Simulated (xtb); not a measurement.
carbon atom (C), triplet.

Input for xtb:
```
$ xtb mol.xyz --gfn 2 --uhf 2 --json

# file mol.xyz
1

C      0.00000000     0.00000000     0.00000000
```

Task: What does this run give for the total energy?

Result: 
```json
{
 "total_energy": "-3.586593 Ry"
}
```
